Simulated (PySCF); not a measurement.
# `C#C/C=C(\F)CCC=C`, C$_{8}$H$_{9}$F

Geometry:
```json
{"atom": "C1", "x (Å)": "4.486", "y (Å)": "1.029", "z (Å)": "0.553"}
{"atom": "C2", "x (Å)": "3.434", "y (Å)": "0.626", "z (Å)": "0.135"}
{"atom": "C3", "x (Å)": "2.201", "y (Å)": "0.162", "z (Å)": "-0.362"}
{"atom": "C4", "x (Å)": "1.232", "y (Å)": "-0.351", "z (Å)": "0.396"}
{"atom": "F5", "x (Å)": "1.400", "y (Å)": "-0.446", "z (Å)": "1.736"}
{"atom": "C6", "x (Å)": "-0.099", "y (Å)": "-0.841", "z (Å)": "-0.062"}
{"atom": "C7", "x (Å)": "-1.222", "y (Å)": "0.119", "z (Å)": "0.378"}
{"atom": "C8", "x (Å)": "-2.558", "y (Å)": "-0.396", "z (Å)": "-0.051"}
{"atom": "C9", "x (Å)": "-3.391", "y (Å)": "0.252", "z (Å)": "-0.842"}
{"atom": "H10", "x (Å)": "5.405", "y (Å)": "1.378", "z (Å)": "0.916"}
{"atom": "H11", "x (Å)": "2.052", "y (Å)": "0.231", "z (Å)": "-1.430"}
{"atom": "H12", "x (Å)": "-0.283", "y (Å)": "-1.825", "z (Å)": "0.378"}
{"atom": "H13", "x (Å)": "-0.102", "y (Å)": "-0.937", "z (Å)": "-1.148"}
{"atom": "H14", "x (Å)": "-1.199", "y (Å)": "0.204", "z (Å)": "1.468"}
{"atom": "H15", "x (Å)": "-1.045", "y (Å)": "1.108", "z (Å)": "-0.048"}
{"atom": "H16", "x (Å)": "-2.817", "y (Å)": "-1.376", "z (Å)": "0.329"}
{"atom": "H17", "x (Å)": "-4.345", "y (Å)": "-0.159", "z (Å)": "-1.126"}
{"atom": "H18", "x (Å)": "-3.159", "y (Å)": "1.229", "z (Å)": "-1.233"}
```

Theory: TDDFT PBE0/def2-SVPD excited states, vertical, gas phase in PySCF 2.14.0. Geometry: GFN2-xTB.

Problem. Give the one- and two-photon strengths of the lowest singlets.

Solution. δ for parallel linear polarisation; σ at the peak of a Lorentzian of half width 0.1 eV, single beam; Ω is circular over linear.
| state | E (eV) | f | photon λ (nm) | δ (au) | σ (GM) | Ω | main |
| --- | --- | --- | --- | --- | --- | --- | --- |
| S1 | 5.55 | 0.013 | 446 | 2.21 | 0.03 | 0.80 | HOMO−2→LUMO 0.91 |
| S2 | 5.57 | 0.503 | 445 | 1.9 | 0.02 | 1.37 | HOMO→LUMO 0.86 |
| S3 | 5.99 | 0.003 | 414 | 21.1 | 0.28 | 0.59 | HOMO→LUMO+2 0.66, HOMO→LUMO+3 0.20 |
| S4 | 6.26 | 0.002 | 396 | 1510 | 21.72 | 0.70 | HOMO−1→LUMO 0.78, HOMO→LUMO+1 0.17 |
| S5 | 6.30 | 0.016 | 393 | 45.7 | 0.67 | 0.72 | HOMO→LUMO+1 0.76, HOMO−1→LUMO 0.16 |

Among these, the strongest one-photon state is S2, the strongest two-photon state S4, with a dipole change of 10.6 D (relaxed, norm of the difference vector).

Timing: the PySCF run behind this (18 atoms in its input) took 62 s on one thread of Arm Neoverse V1. The host was shared with other jobs.
